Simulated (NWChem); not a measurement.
System: C2H4FNOSi; SMILES C1O[Si@@H](CF)N=1

Here is an NWChem input.

```
start job
memory heap 200 mb stack 900 mb global 1100 mb
geometry units angstroms noautosym nocenter noautoz
  F     -0.354947    -2.545207     0.002069
  C      0.331066    -1.478443     0.542154
  Si    -0.006237     0.071254    -0.476982
  N     -1.180551     1.266579     0.109386
  C     -0.131592     1.968381     0.340453
  O      1.057150     1.376144     0.015660
  H      0.025944    -1.332544     1.592791
  H      1.415090    -1.697525     0.538841
  H      0.024023    -0.225502    -1.930284
  H     -0.076076     2.982031     0.769581
end
basis spherical
  F library 6-31g*
  C library 6-31g*
  Si library 6-31g*
  N library 6-31g*
  O library 6-31g*
  H library 6-31g*
end
dft
  xc hfexch
  iterations 150
  mulliken
end
task dft energy
esp
  recalculate
  probe 0.07
  range 0.3
  factor 1.0
  spacing 0.02
end
task esp
```

The geometry was optimised at PBE0/def2-SVP.

Atomic charges in e: unrestrained fits to the electrostatic potential beside Mulliken populations; buried atoms are poorly determined by the fit.

Atoms are numbered as in the input.

Q: Give the results of this calculation. (Hartree-Fock/6-31G* (spherical d).) Quantities: ESP F1; Mulliken F1; ESP C2; Mulliken C2; ESP Si3; Mulliken Si3; ESP N4; Mulliken N4; ESP C5; Mulliken C5; relative RMS misfit of the potential (%).

A: 
```yaml
ESP F1: -0.29
Mulliken F1: -0.44
ESP C2: 0.01
Mulliken C2: -0.15
ESP Si3: 1.15
Mulliken Si3: 1.13
ESP N4: -0.83
Mulliken N4: -0.66
ESP C5: 0.60
Mulliken C5: 0.42
relative RMS misfit of the potential (%): 21
```
